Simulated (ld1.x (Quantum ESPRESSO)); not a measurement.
Building the ultrasoft potential for potassium (K) (LDA (PZ), scalar-relativistic).

- Element: potassium (K)
- Generator: ld1.x (Quantum ESPRESSO) 7.5
- Type: ultrasoft
- Functional: LDA (PZ)
- Relativity: scalar-relativistic
- Frozen core: [Ne] 3s2
- Valence charge: 7
- Reference configuration: 3p6 4s0.5 4p0.5
- Partial waves: 4s (bound): rcut 3.50, rcutus 4.40 bohr; 4s channel at 2.6 Ry: rcut 3.50, rcutus 4.40 bohr; 3p (bound): rcut 2.00, rcutus 2.20 bohr; 4p (bound): rcut 2.00, rcutus 2.20 bohr; 3d channel at 0.05 Ry: rcut 2.75, rcutus 3.70 bohr; 3d channel at 1.35 Ry: rcut 2.75, rcutus 3.70 bohr
- Local potential: all-electron potential smoothed inside 2.85 bohr (lloc = -1)
- Core correction: a·sin(br)/r model core inside 1.35 bohr
- Augmentation charge: built from norm-conserving waves at rcut, not smoothed further

All-electron outer shells of the reference configuration (LDA (PZ), scalar-relativistic, ld1.x):

| shell | level (eV) | outermost node (bohr) | outermost maximum (bohr) |
| --- | --- | --- | --- |
| 3s | -35.94 | 0.48 | 1.07 |
| 3p | -19.59 | 0.45 | 1.15 |
| 4s | -2.79 | 1.58 | 3.98 |
| 4p | -1.16 | 1.87 | 5.71 |

**Question.** Does this generation succeed?

**Answer.** No. ld1.x (Quantum ESPRESSO) 7.5 stopped with "run_pseudo: Errors in PS-KS equation": the pseudo-atom solver did not find the valence states with the expected number of nodes, which is the usual sign of a ghost state. Before that it printed "Warning: n=1, l=0 expected 0 nodes, found 1".

Cost: the run behind this lasted 0.87 s of wall time on one thread (processor not recorded).
